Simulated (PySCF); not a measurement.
C₄H₅Br, SMILES C=C=CCBr. Atoms are numbered in the order given.

```xyz
10

C      3.4300    -0.2371     0.7513
C      2.2103    -0.6457     0.5110
C      0.9802    -1.0519     0.2803
C     -0.2198    -0.3955     0.8666
Br    -1.3222     0.4782    -0.5341
H      3.9169     0.5040     0.1058
H      4.0058    -0.6232     1.6009
H      0.8112    -1.9134    -0.3803
H     -0.9035    -1.1170     1.3333
H      0.0416     0.3949     1.5804
```
Charge 0, spin multiplicity 1.

Geometry optimised at r2SCAN-D4/def2-SVP. Other conformers were not sampled.

Computed with HF/def2-TZVP (PySCF).

ESP charges are fitted to the potential on shells at 1.4 to 2.0 van der Waals radii. Atomic charges (e):

| atom | ESP fit | Mulliken | IAO | Löwdin | meta-Löwdin |
|---|---|---|---|---|---|
| C1 | -0.55 | -0.27 | -0.33 | -0.19 | -0.27 |
| C2 | 0.09 | -0.04 | 0.04 | -0.07 | 0.04 |
| C3 | -0.19 | -0.19 | -0.19 | -0.21 | -0.15 |
| C4 | ? | -0.06 | -0.21 | -0.39 | -0.12 |
| Br5 | ? | -0.19 | -0.12 | 0.17 | -0.15 |
| H6 | 0.25 | 0.16 | 0.16 | 0.14 | 0.14 |
| H7 | 0.23 | 0.16 | 0.16 | 0.14 | 0.13 |
| H8 | ? | 0.15 | 0.16 | 0.15 | 0.13 |
| H9 | ? | 0.14 | 0.16 | 0.13 | 0.13 |
| H10 | ? | 0.15 | 0.16 | 0.13 | 0.13 |

### Question
Complete the blanks. (An estimate is asked for; the answer gives what the named calculation found.)

### Answer

- C4, ESP fit: -0.15
- Br5, ESP fit: -0.19
- H8, ESP fit: 0.17
- H9, ESP fit: 0.15
- H10, ESP fit: 0.17

### Question
Give the Mayer and Wiberg (Löwdin basis) orders of the bonds. (The exact figures need the calculation; the answer reports its results.)

### Answer

| bond | Mayer | Wiberg |
|---|---|---|
| C1–C2 | 1.95 | 2.18 |
| C2–C3 | 1.94 | 2.01 |
| C3–C4 | 0.97 | 1.28 |
| C4–Br5 | 0.96 | 1.44 |
| C1–H6 | 0.95 | 0.88 |
| C1–H7 | 0.95 | 0.88 |
| C3–H8 | 0.94 | 0.82 |
| C4–H9 | 0.97 | 0.88 |
| C4–H10 | 0.97 | 0.88 |
